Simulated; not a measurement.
Reaction (redistribution): `[Cl][GeH2][NH][SiH](Cl)Cl` + `C=C[SiH2]S` → `[SH][GeH2][Cl]` + `C=C[SiH2]N[SiH](Cl)Cl`

Isolated molecules relaxed with PBE0-D4/def2-TZVP; ΔE leaves out vibrations. CBS: MP2 limit from def2 TZ/QZ plus the TZ coupled-cluster correction, frozen cores. For Ge outer-core shells are correlated without core-valence functions, which leaves a few kJ/mol of doubt a bond. Scalar relativity is left out up to krypton. Each species was taken in one conformer, which may not be the lowest.

```csv
level,ΔE (eV)
SCS-MP2/def2-TZVPP,-0.24
HF/CBS(def2),-0.26
```

What does CCSD(T)/CBS give? (An estimate is asked.)

Computed: -0.26 eV. The listed levels differ from it by 0.02, 0.00 eV.

Largest T1 diagnostic among the species: 0.011.

The D4 term adds −0.05 eV with B3LYP and −0.03 eV with PBE0; it sums over pairs of atoms, weighted by their polarisabilities, and B3LYP, whose exchange is more repulsive, gets the larger term.

B3LYP here is the variant with VWN-RPA as its local correlation; programs differ in this.

CCSD(T)/CBS has its own doubt, a few kJ/mol and more with outer-core shells, so smaller differences from it don't rank the levels.

Wall times of runs on species here (6 to 14 atoms): PBE0-D4/def2-TZVPP single point (4 runs), 2.5 to 5.5 s each on 2 threads, plus one NVIDIA H100 GPU for 2 of the runs; PBE0-D4/def2-TZVP vibrational analysis (2 runs), 61 s to 3.6 min each on 2 threads. They ran on AMD EPYC 7R13 or Arm Neoverse V1 (where recorded). Some hosts and some GPUs were shared, and the program was a development build.
